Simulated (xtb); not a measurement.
xtb input:

```bash
xtb mol.xyz --gfnff --opt tight --chrg 0 --uhf 0
```
mol.xyz:
```
4

Ti     0.01147195    -0.04122247    -0.01974891
O      1.49035328    -0.56621746    -0.35595347
F     -0.58342771    -0.37305303     1.64547716
F     -0.76937331     0.97712347    -1.28079896
```

Predict the final energy.

-0.62834 Eh (GFN-FF).
